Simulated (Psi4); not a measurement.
HfO$_{2}$, charge +1, doublet, at a GFN2-xTB geometry (such geometries of metal compounds can be far from the true shape) (the multiplicity is a formal guess) (core potentials on Hf).

Input for Psi4:
```
memory 2 GB

molecule mol {
1 2
  Hf    0.133532   -0.001500    0.157271
  O     0.492261    0.253488   -1.633513
  O    -1.694045   -0.239990    0.218076
}

set basis def2-svp
set reference uks

energy('svwn')
print_variables()
```

Question: What is the computed total energy (SVWN/def2-SVP run with Psi4 1.11)?

Answer: -197.3900 Eh

Question: What <S^2> does SVWN/def2-SVP give?

Answer: 0.762

These values belong to the state on which the SCF converged, which isn't shown to be the lowest.
